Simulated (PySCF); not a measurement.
29Si chemical shifts

All values are calculated (PySCF 2.14.0 with density-fitted response routines): PBE0/pcSseg-1 with gauge-including orbitals, coordinates at the GFN2-xTB level. No relativistic terms, no solvent, one averaged value for each set of equivalent atoms, single conformer.

Shieldings were converted by a linear fit to measured shifts: 29Si (scatter 8.9 ppm rms, 25.8 ppm with the 6 outliers that the fit left out vs TMS, solution or neat liquid). Occasional misses reach two or three times the rms, and more in compound classes unlike the fitted ones.

Q: Give the 29Si shifts of `[SiH3]/N=C\C1=CC1`, `C#C/C=N/C[SiH3]`, `C=C([SiH3])CC#N`, `[SiH3]CS[SiH2]O[SiH3]`, `C#CC/C=N\[SiH3]`.

A: 
| compound | environment | δ (ppm) |
| --- | --- | --- |
| [SiH3]/N=C\C1=CC1 | silicon bonded to N, 3 H | -64.0 |
| C#C/C=N/C[SiH3] | silicon bonded to C, 3 H | -61.3 |
| C=C([SiH3])CC#N | silicon bonded to C, 3 H | -64.5 |
| [SiH3:1][CH2:2][S:3][SiH2:4][O:5][SiH3:6] | Si4: silicon bonded to O, S, 2 H | -26.1 |
| [SiH3:1][CH2:2][S:3][SiH2:4][O:5][SiH3:6] | Si6: silicon bonded to O, 3 H | -39.3 |
| [SiH3:1][CH2:2][S:3][SiH2:4][O:5][SiH3:6] | Si1: silicon bonded to C, 3 H | -69.0 |
| C#CC/C=N\[SiH3] | silicon bonded to N, 3 H | -67.5 |

Q: Order these by 29Si shift, lowest first.
A. C/C=C\[SiH2]C#N
B. C/N=C/C#C[SiH3]
C. CC#C/C=N/[SiH3]
D. C#C/C=N\C[SiH3]

A: B (-87.5 ppm, silicon bonded to C, 3 H), A (-77.7 ppm, silicon bonded to 2 C, 2 H), D (-66.3 ppm, silicon bonded to C, 3 H), C (-55.8 ppm, silicon bonded to N, 3 H).

Cost: 9 timed runs behind this (PBE0/pcSseg-1 NMR shielding; inputs of 13 to 16 atoms) took 13 to 29 s of wall time each (median 28 s), on one thread of various Arm Neoverse processors. The hosts were shared, so the times are rough.
